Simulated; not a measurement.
Relaxation of a periodic cell of 21 atoms, H2C18S (surface graphene monolayer, adsorbate H2S), to a largest force component of 0.03 eV/Å in at most 60 steps.

Method: DFT PBE-D3(BJ), scalar-relativistic, plane waves, PAW. Settings: PAW set soft_1, cutoff 420 eV, k mesh 2x2x1, gaussian smearing 0.05 eV, no spin polarisation.

```xyz
21
Lattice="7.3980 0.0000 0.0000 -3.6990 6.4069 0.0000 0.0000 0.0000 11.0000" Properties=species:S:1:pos:R:3:forces:R:3
C 0.000 0.000 1.000 -0.61 -2.76 -2.91
C 1.233 0.712 1.000 -0.34 0.30 1.71
C -1.233 2.136 1.000 -0.31 1.64 0.10
C 0.000 2.847 1.000 0.16 -0.31 -0.37
C -2.466 4.271 1.000 -0.20 -0.11 0.06
C -1.233 4.983 1.000 0.03 0.46 -0.08
C 2.466 0.000 1.000 2.44 -1.82 -1.64
C 3.699 0.712 1.000 0.01 -0.13 -0.01
C 1.233 2.136 1.000 0.09 3.23 -1.93
C 2.466 2.847 1.000 -0.26 -0.09 -0.22
C 0.000 4.271 1.000 0.14 0.19 0.12
C 1.233 4.983 1.000 -0.20 -0.16 0.01
C 4.932 0.000 1.000 -2.46 -1.11 -1.22
C 6.165 0.712 1.000 0.19 0.64 -0.89
C 3.699 2.136 1.000 0.09 0.21 -0.02
C 4.932 2.847 1.000 0.34 -0.16 -0.01
C 2.466 4.271 1.000 0.00 0.01 -0.04
C 3.699 4.983 1.000 0.07 0.08 -0.38
S 1.233 0.712 2.850 0.72 -0.06 5.26
H -1.233 0.237 1.980 0.13 0.24 2.81
H 0.419 1.755 3.250 -0.04 -0.29 -0.36
```

Q: Where does it end, and by what steps?

A: The run converged. The force dipped under the threshold on the way, but the program's further checks kept it going. Limits of this set-up: coarse k mesh, slab without dipole correction. After 34 steps the energy has fallen by 5.747 eV; S19 moved furthest, 2.25 Å. Parted: C2–S19, C14–H20. Joined: S19–H20.

```csv
step,energy less start (eV),largest force component (eV/Å),accepted
0,0.0000,5.257,yes
2,-2.3022,0.926,yes
4,-2.6787,0.723,yes
6,-2.7791,0.498,yes
8,-3.0224,0.592,yes
10,-3.2675,0.477,yes
12,-3.4547,0.444,yes
14,-3.5757,0.943,yes
16,-4.3655,2.326,yes
18,-5.4678,2.244,yes
20,-5.7293,0.240,yes
22,-5.7432,0.062,yes
24,-5.7443,0.026,yes
26,-5.7453,0.123,yes
28,-5.7465,0.031,yes
30,-5.7466,0.162,no
32,-5.7472,0.052,yes
34,-5.7473,0.020,yes
```

```xyz
21
Lattice="7.3980 0.0000 0.0000 -3.6990 6.4069 0.0000 0.0000 0.0000 11.0000" Properties=species:S:1:pos:R:3
C 0.041 -0.148 0.804
C 1.268 0.561 0.800
C -1.184 1.976 0.797
C 0.041 2.682 0.795
C -2.432 4.110 0.805
C -1.184 4.831 0.805
C 2.515 -0.160 0.805
C 3.739 0.547 0.805
C 1.268 1.974 0.797
C 2.515 2.695 0.803
C 0.041 4.124 0.803
C 1.267 4.832 0.806
C 4.966 -0.161 0.806
C 6.214 0.559 0.802
C 3.739 1.988 0.804
C 4.966 2.696 0.803
C 2.515 4.111 0.805
C 3.740 4.818 0.807
S 0.066 1.740 4.473
H -0.309 0.937 3.451
H -0.081 2.841 3.703
```

Run time: 4.5 min on 1 thread of Arm Neoverse V2 (shared host), peak memory 0.61 GiB.
